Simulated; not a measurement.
Reaction (ligand exchange at a B–N bond): `BNC(C)C` + `[OH][GeH3]` → `B[O][GeH3]` + `CC(C)N`

Computed with an electronic-structure code on PBE0-D4/def2-TZVP structures; ΔE is electronic, products minus reactants. CCSD(T)/CBS is the MP2 limit (def2-TZVPP, def2-QZVPP) plus CCSD(T) − MP2 in def2-TZVPP, frozen cores. DFT in def2-TZVPP. For Ge outer-core shells are correlated without core-valence functions, which leaves a few kJ/mol of doubt a bond. Scalar relativity is left out up to krypton. One conformer a species, not always the lowest.

```csv
level,ΔE (kJ/mol)
RPA@PBE/def2-TZVPP,5.8
SCS-MP2/def2-TZVPP,7.0
```

Q: What does CCSD(T)/CBS give? (Estimate.)

A: Computed: +9.6 kJ/mol. The listed levels differ from it by -3.8, -2.6 kJ/mol.

Largest T1 diagnostic among the species: 0.013.

In def2-TZVPP, CCSD(T) changes the Hartree–Fock value by +11.7 kJ/mol (the triples alone add +1.6 kJ/mol) and MP2 changes it by +13.4 kJ/mol. Leaving LDA and LC-ωPBE aside and taking each functional with its dispersion term where it has one, the values, not all of them listed here, spread over 10.0 kJ/mol, from BHLYP-D4 to PBE-D4. LDA lies +5.1 kJ/mol from PBE without D4.

CCSD(T)/CBS has its own doubt, a few kJ/mol and more with outer-core shells, so smaller differences from it don't rank the levels.

Wall times of runs on species here (6 to 15 atoms): LC-wPBE/def2-TZVPP single point (4 runs), 0.4 to 2.6 s each; PBE0-D4/def2-TZVP vibrational analysis (4 runs), 11 s to 2.9 min each. They ran on 2 to 4 threads of various Arm Neoverse and Intel Xeon processors. The hosts were shared with other jobs. The program was a development build.
